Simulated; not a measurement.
Task: The mean radii <r> (bohr) of the occupied orbitals of an atom or ion are listed with their occupations. All-electron calculation, non-relativistic Kohn-Sham, LDA (Slater exchange, Perdew-Wang correlation), spin-polarised, spherical densities, point nucleus. Program: a radial shooting solver on a logarithmic mesh with Libxc functionals.

| orbital | occ. | <r> |
|---|---|---|
| 1s | 2 | 0.01591 |
| 2s | 2 | 0.06551 |
| 2p | 6 | 0.05515 |

Name the element and its charge. Open shells, if any, are filled with parallel spins first.

Result: Z = 95, americium, charge +85: Am85+ in [Ne]. The 1s radius gives Z: for a bare nucleus <r> = 1.5/Z, 0.01579 bohr for Z = 95, and screening makes it slightly larger (0.01591 here). The occupations add up to 10, and the charge is Z minus that.

Cost: the run behind this took 0.05 s on one thread (processor not recorded).
